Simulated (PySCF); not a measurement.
# Eu(CH3)3 at several levels of theory

Computed with PySCF 2.14.0 (density fitting, no spin-orbit coupling) at the geometry relaxed with PBE:

```xyz
13
Eu(CH3)3 (singlet in the valence; each metal's 4f electrons, 6 of them, lie in its core potential, out of spins and levels)
Eu    0.0000    0.0000   -0.9541
C     2.1783   -0.0016    0.0447
H     2.9995    0.3318   -0.6336
H     2.1988    0.6851    0.9227
H     2.4602   -1.0122    0.4208
C    -1.0878    1.8873    0.0447
H    -1.7871    2.4317   -0.6336
H    -1.6927    1.5616    0.9227
H    -0.3535    2.6366    0.4208
C    -1.0906   -1.8857    0.0447
H    -1.2124   -2.7636   -0.6336
H    -0.5061   -2.2467    0.9227
H    -2.1066   -1.6245    0.4208
```

```json
{"level": "PBE", "basis": "Eu lcecp-1-SVP with ECP52, C def2-SVP, H def2-SVP", "state": "singlet", "HOMO (eV)": "-4.94", "gap (eV)": "2.77", "charge on Eu1 (e)": "0.87", "population of f-type functions on Eu1 (polarisation alone where 4f lies in the core)": "0.03", "dipole about the centre of mass (D)": "4.35", "largest force component (eV/Å)": "0.01"}
{"level": "TPSSh", "basis": "the same", "state": "singlet", "HOMO (eV)": "-5.49", "gap (eV)": "3.67", "charge on Eu1 (e)": "1.07", "population of f-type functions on Eu1 (polarisation alone where 4f lies in the core)": "0.03", "dipole about the centre of mass (D)": "4.91", "largest force component (eV/Å)": "0.26"}
{"level": "TPSS", "basis": "the same", "state": "singlet", "HOMO (eV)": "-5.01", "gap (eV)": "2.97", "charge on Eu1 (e)": "1.01", "population of f-type functions on Eu1 (polarisation alone where 4f lies in the core)": "0.03", "dipole about the centre of mass (D)": "4.72", "largest force component (eV/Å)": "0.20"}
{"level": "CAM-B3LYP", "basis": "the same", "state": "singlet", "HOMO (eV)": "-7.46", "gap (eV)": "6.44", "charge on Eu1 (e)": "1.04", "population of f-type functions on Eu1 (polarisation alone where 4f lies in the core)": "0.04", "dipole about the centre of mass (D)": "5.17", "largest force component (eV/Å)": "0.27"}
{"level": "PBE", "basis": "Eu lcecp-1-TZVP with ECP52, C def2-TZVP, H def2-TZVP", "state": "singlet", "HOMO (eV)": "-5.08", "gap (eV)": "2.80", "charge on Eu1 (e)": "1.36", "population of f-type functions on Eu1 (polarisation alone where 4f lies in the core)": "0.03", "dipole about the centre of mass (D)": "4.65", "largest force component (eV/Å)": "0.32"}
```

In the lcecp rows the 4f levels are missing from HOMO and gap, and the state counts the valence alone.

Charges are Mulliken's, which hang on the basis. The relaxation used the grid (50, 194), these runs (75, 302) or, all-electron (x2c bases, spin-free X2C Hamiltonian), (99, 590).

Question: What does BP86 with Eu lcecp-1-SVP with ECP52, C def2-SVP, H def2-SVP give here?

Answer: state singlet, HOMO (eV) -5.04, gap (eV) 2.87, charge on Eu1 (e) 0.88, population of f-type functions on Eu1 (polarisation alone where 4f lies in the core) 0.03, dipole about the centre of mass (D) 4.37, largest force component (eV/Å) 0.05. Time: 8.3 s on 2 threads of Arm Neoverse V1, on a shared host, from an already converged density.

In the first row's basis the gap widens with exact exchange: 2.8 to 3.0 eV for PBE, BP86, TPSS (none); 3.7 eV for TPSSh (a fixed share); 6.4 eV for CAM-B3LYP (rising or full at long range).

A frequency check found unstable modes (3, the lowest at -37 cm⁻¹), so the relaxed geometry is a saddle point, or these are noise. An lcecp potential fixes the number of 4f electrons, so in runs with it no electron can move into or out of that shell.
